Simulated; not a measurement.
C$_{2}$F$_{6}$S (`FC(F)(F)SC(F)(F)F`) from Hartree–Fock to CCSD(T)

```xyz
9

F     0.4877    1.4058   -1.2117
C     0.2751    1.3623    0.0967
F    -1.0126    1.6012    0.3052
F     0.9836    2.3302    0.6728
S     0.8464   -0.1865    0.8612
C    -0.2048   -1.3778   -0.0251
F    -1.5002   -1.1825    0.1812
F     0.1243   -2.5744    0.4550
F     0.0004   -1.3782   -1.3354
```

Total charge 0; spin multiplicity 1. The geometry is a stationary point of PBE0-D4/def2-TZVP. Frozen core, restricted reference. CBS rows extrapolate triple and quadruple zeta; past MP2 they add the triple-zeta difference.

| basis | HF (Eh) | MP2 corr. |
| --- | --- | --- |
| def2-SVP | -1069.21706 | -1.48421 |
| def2-TZVPP | -1070.20089 | -1.96412 |
| def2-QZVPP | -1070.24081 | -2.14670 |

Problem. Estimate the CCSD correlation energy and the (T) correction in each basis where they were run (hartree).

Solution. 
```tsv
basis	CCSD corr.	(T)
def2-SVP	-1.51172	-0.03347
def2-TZVPP	-1.97861	-0.06879
CBS(def2)	-2.29643	as TZ
```

Wall-clock times of runs on this molecule (9 atoms): PBE0-D4/def2-SVP single point, 3.1 s on 2 threads; PBE0-D4/def2-TZVP vibrational analysis, 2.6 min on one NVIDIA H100 GPU, with 2 threads. The processor was AMD EPYC 7R13. The hosts and some GPUs were shared, and the program was a development build.
